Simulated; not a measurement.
def2 core potentials replace the inner electrons of Sn.

Cartesian coordinates (Å):
```xyz
50

Sn     3.2612     0.0003    -0.2189
Sn     1.6299     2.8248     0.2176
Sn    -1.6315     2.8240    -0.2208
Sn    -3.2617    -0.0007     0.2194
Sn    -1.6304    -2.8252    -0.2183
Sn     1.6311    -2.8243     0.2208
O      2.5820     1.3269     1.3098
O     -0.1439     2.9000     1.3089
O     -2.4397     1.5740     1.3092
O     -2.4391    -1.5740     1.3107
O     -0.1431    -2.8991     1.3116
O      2.5824    -1.3246     1.3111
Sn     1.9693     0.0017     2.8925
Sn    -0.9858     1.7071     2.8915
Sn    -0.9852    -1.7051     2.8931
O     -0.0006     0.0008     2.0776
O      0.9301     1.6145     3.8766
O     -1.8671     0.0014     3.8726
O      0.9315    -1.6119     3.8766
O      2.4389     1.5733    -1.3110
O      0.1425     2.8985    -1.3118
O     -2.5831     1.3244    -1.3110
O     -2.5826    -1.3267    -1.3096
O      0.1439    -2.9000    -1.3088
O      2.4397    -1.5742    -1.3093
Sn     0.9846     1.7045    -2.8933
Sn    -1.9701    -0.0020    -2.8924
Sn     0.9854    -1.7075    -2.8915
O     -0.0001    -0.0013    -2.0777
O     -0.9320     1.6114    -3.8768
O     -0.9323    -1.6177    -3.8732
O      1.8634    -0.0017    -3.8759
H      4.9641     0.0008    -0.3587
H      2.4811     4.2999     0.3569
H     -2.4829     4.2987    -0.3617
H     -4.9646    -0.0008     0.3597
H     -2.4813    -4.3003    -0.3580
H      2.4829    -4.2988     0.3618
H      3.3934     0.0026     3.8504
H     -1.6975     2.9406     3.8493
H     -1.6965    -2.9376     3.8525
H      1.2837     2.2276     4.5494
H     -2.5551     0.0016     4.5655
H      1.2820    -2.2183     4.5570
H      1.6964     2.9373    -3.8519
H     -3.3936    -0.0026    -3.8511
H      1.6977    -2.9407    -3.8493
H     -1.2830     2.2191    -4.5558
H     -1.2790    -2.2189    -4.5602
H      2.5650    -0.0018    -4.5551
```
Charge +2, spin multiplicity 1.

Task: Give the HOMO, total energy and HOMO–LUMO gap at the level PBE0-D3(BJ)/def2-SVP // PBE-D3(BJ)/def2-SVP.

Result: 
| Item | Value |
|---|---|
| HOMO | -13.52 eV |
| total energy | -4084.6411 Ha |
| HOMO–LUMO gap | 5.99 eV |
